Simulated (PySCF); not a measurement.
## ¹⁷O chemical shifts

PySCF calculation with GFN2-xTB geometry and NMR shieldings at PBE0/pcSseg-1/GIAO; in vacuum, one computed conformer, equivalent nuclei averaged, non-relativistic Hamiltonian.

Shieldings were converted by a linear fit to measured shifts: ¹⁷O: δ = 266.70 − 0.911σ (rms 10.7 ppm, 155 shifts, 12.2 ppm with the 3 outliers that the fit left out vs liquid water, solution or neat liquid). Occasional misses reach two or three times the rms, and more in compound classes unlike the fitted ones.

Task: Give the ¹⁷O shifts of `C[Si@]1(O[SiH3])[SiH2]O[SiH2][SiH2]1`, `CO[Si@@H]1[SiH2][SiH2][SiH2][Si@@H]1O`, `C=CO[SiH2]OCC(F)(F)F`, `C[C@@H]1CCC[C@@]1(C)C(=O)F`, `O[SiH2][Si@]1([SiH3])[SiH2]CO[SiH2]1`.

Result: 
```
                                                        compound                                       environment  δ (ppm)
    [CH3:1][Si@:2]1([O:3][SiH3:4])[SiH2:5][O:6][SiH2:7][SiH2:8]1   O6: oxygen bonded to 2 Si, in a 5-membered ring    -28.3
    [CH3:1][Si@:2]1([O:3][SiH3:4])[SiH2:5][O:6][SiH2:7][SiH2:8]1                         O3: oxygen bonded to 2 Si    -35.0
  [CH3:1][O:2][Si@@H:3]1[SiH2:4][SiH2:5][SiH2:6][Si@@H:7]1[OH:8]                        O8: oxygen bonded to Si, H    -48.7
  [CH3:1][O:2][Si@@H:3]1[SiH2:4][SiH2:5][SiH2:6][Si@@H:7]1[OH:8]                        O2: oxygen bonded to C, Si    -64.6
[CH2:1]=[CH:2][O:3][SiH2:4][O:5][CH2:6][C:7]([F:8])([F:9])[F:10]                        O3: oxygen bonded to C, Si     74.4
[CH2:1]=[CH:2][O:3][SiH2:4][O:5][CH2:6][C:7]([F:8])([F:9])[F:10]                        O5: oxygen bonded to C, Si    -29.9
                                      C[C@@H]1CCC[C@@]1(C)C(=O)F                                   carbonyl oxygen    355.1
   [OH:1][SiH2:2][Si@:3]1([SiH3:4])[SiH2:5][CH2:6][O:7][SiH2:8]1  O7: oxygen bonded to C, Si, in a 5-membered ring    -16.3
   [OH:1][SiH2:2][Si@:3]1([SiH3:4])[SiH2:5][CH2:6][O:7][SiH2:8]1                        O1: oxygen bonded to Si, H    -33.9
```

Task: Order these by ¹⁷O shift, lowest first.
A. CC[C@@H](C)[C@H]1C=C(F)OC1
B. C1=CC(c2cccs2)C=CO1
C. C[Si@H](P)O[SiH3]
D. CC/C(C)=C(\CC)C(=O)F
E. CC(C)[C@@H](F)[C@H](F)C(=O)Cl

Result: C (-16.2 ppm, oxygen bonded to 2 Si), A (81.9 ppm, ether oxygen), B (114.8 ppm, ether oxygen), D (368.8 ppm, carbonyl oxygen), E (514.1 ppm, carbonyl oxygen).

Cost: 10 timed runs behind this (PBE0/pcSseg-1 NMR shielding; inputs of 14 to 23 atoms) took 14 s to 2.6 min of wall time each (median 92 s), on one thread of various AMD EPYC and Arm Neoverse processors (where recorded). Some hosts were shared with other jobs.
